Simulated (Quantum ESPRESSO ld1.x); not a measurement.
Problem. These are the eigenvalues of the occupied orbitals of an atom or ion with whole-number occupations (Ry). All-electron calculation, Dirac Kohn-Sham, PW91, spin-unpolarised, spherical densities, point nucleus. Program: ld1.x of Quantum ESPRESSO 7.5.

| orbital | eigenvalue |
|---|---|
| 1s1/2 | -11309.0 |
| 2s1/2 | -2209.67 |
| 2p1/2 | -2136.32 |
| 2p3/2 | -1633.02 |
| 3s1/2 | -577.334 |
| 3p1/2 | -544.382 |
| 3p3/2 | -425.000 |
| 3d3/2 | -376.018 |
| 3d5/2 | -353.712 |
| 4s1/2 | -156.785 |
| 4p1/2 | -141.540 |
| 4p3/2 | -108.701 |
| 4d3/2 | -85.5144 |
| 4d5/2 | -79.8114 |
| 4f5/2 | -49.2580 |
| 4f7/2 | -47.6462 |
| 5s1/2 | -37.1832 |
| 5p1/2 | -30.8120 |
| 5p3/2 | -22.0859 |
| 5d3/2 | -12.9882 |
| 5d5/2 | -11.7157 |
| 6s1/2 | -5.86733 |
| 6p1/2 | -3.93533 |
| 6p3/2 | -2.57004 |
| 5f5/2 | -1.62885 |
| 5f7/2 | -1.43362 |
| 7s1/2 | -0.89943 |
| 7p1/2 | -0.57339 |

Which element is it, and in what charge state? The configuration may be excited. Open shells, if any, fill j = l - 1/2 first.

Solution. Z = 103, lawrencium, charge +1: Lr+ in [Rn] 5f14 7s1 7p1. The list shows which subshells hold electrons but not how many an open one holds; the 1s level, -5654.5 hartree, gives Z - s = 106.3 by -(Z - s)^2/2, which with screening and relativity narrows Z to a few neighbours, and the depths of the outer levels then fix element, charge and occupations together.

Cost: the calculation behind this took 1.3 s of wall time on one thread (processor not recorded).
